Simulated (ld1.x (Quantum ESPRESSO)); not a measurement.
**Scattering properties, PAW potential for californium**

* Element: californium
* Generator: ld1.x (Quantum ESPRESSO) 7.5
* Type: PAW
* Functional: LDA (PZ)
* Relativity: scalar-relativistic
* Frozen core: [Xe] 4f14 5d10 5f9
* Valence charge: 11
* Reference configuration: 6s2 6p6 6d1 7s1.5 7p0 (charge +0.5)
* Partial waves: 6s (bound): rcut 1.65, rcutus 2.05 bohr; 7s (bound): rcut 1.65, rcutus 2.05 bohr; 6p (bound): rcut 2.30, rcutus 2.95 bohr; 7p (bound, empty): rcut 2.30, rcutus 2.95 bohr; 6d (bound): rcut 1.80, rcutus 2.20 bohr; 6d channel at 0.35 Ry: rcut 1.80, rcutus 2.20 bohr
* Local potential: all-electron potential smoothed inside 1.90 bohr (lloc = -1)
* Core correction: Bessel-smoothed model core inside 1.55 bohr
* Augmentation charge: GAUSS, radius 1.55 bohr

The phase is arctan(r·u′/u) with u = r·R(r), unwrapped; energies in Ry, scanned from -7 to 5 Ry. A pole is an energy at which the radial function vanishes at the test radius. The pseudo phase is shifted by a multiple of π to meet the all-electron one at the reference energy, and phase errors are pseudo minus all-electron; the curves can meet again beyond the range given. Levels narrower than the energy grid can be missing from the lists of poles.

```
channel  radius (bohr)  reference energy (Ry)  poles, all-electron  poles, pseudo  unbroken range about the reference energy with phases within 0.05 rad  phase error 1 Ry above the reference energy (rad)
      s           3.19                  -0.56          -4.66, 1.16    -4.66, 1.17                                                              below 3.4                                             +0.001
      p           3.19                  -0.24          -2.15, 2.81    -2.16, 1.97                                                            -2.3 to 0.2                                             -0.170
      d           3.19                  -0.36                 0.31           0.31                                                        the whole range                                             -0.000
```

The ghost test of this file was not conclusive. Its overlap operator is not positive definite in a basis up to 400 Ry (lowest eigenvalue s -0.03, p -0.31), so the file is unfit for use: the generalised eigenproblem breaks down once the basis is large enough, and its test numbers describe a broken file.

Phases in the s channel:

```csv
E (Ry),all-electron,pseudo
-7.00,1.441,1.441
-6.74,1.438,1.438
-6.48,1.435,1.435
-6.22,1.431,1.431
-5.96,1.427,1.427
-5.70,1.423,1.423
-5.44,1.417,1.417
-5.18,1.410,1.410
-4.92,1.397,1.397
-4.66,-1.562,-1.562
-4.40,-1.729,-1.729
-4.14,-1.742,-1.742
-3.88,-1.752,-1.752
-3.62,-1.763,-1.763
-3.36,-1.774,-1.774
-3.10,-1.787,-1.787
-2.84,-1.802,-1.802
-2.58,-1.821,-1.821
-2.32,-1.845,-1.845
-2.06,-1.876,-1.876
-1.80,-1.919,-1.919
-1.54,-1.982,-1.982
-1.28,-2.084,-2.083
-1.02,-2.274,-2.274
-0.76,-2.699,-2.699
-0.50,-3.510,-3.510
-0.24,-4.120,-4.120
0.02,-4.389,-4.389
0.28,-4.524,-4.523
0.54,-4.604,-4.603
0.80,-4.658,-4.657
1.06,-4.699,-4.698
1.32,-4.733,-4.731
1.58,-4.762,-4.760
1.84,-4.790,-4.787
2.10,-4.818,-4.814
2.36,-4.848,-4.842
2.62,-4.884,-4.874
2.88,-4.928,-4.912
3.14,-4.987,-4.962
3.40,-5.078,-5.032
3.66,-5.234,-5.139
3.92,-5.559,-5.332
4.18,-6.261,-5.728
4.44,-7.000,-6.450
4.70,-7.351,-7.059
4.96,-7.516,-7.354
```

The run behind this took 2.3 s (wall time) on one thread (processor not recorded).
